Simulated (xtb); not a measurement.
Mg(Me)(OMe) (C₂H₆MgO), SMILES C[O][Mg][CH3]. All values are semi-empirical tight-binding results from xtb (GFN2-xTB unless named), good for trends rather than for accurate numbers. Geometry optimised at GFN2-xTB. Other conformers were not sampled.

The geometry has at least one imaginary mode, so it is a saddle point at that level.

For metal compounds this method's bond lengths and energies can be far off.

Computed properties:
```
Property       Value
-----------  -------
orbital gap  2.45 eV
```
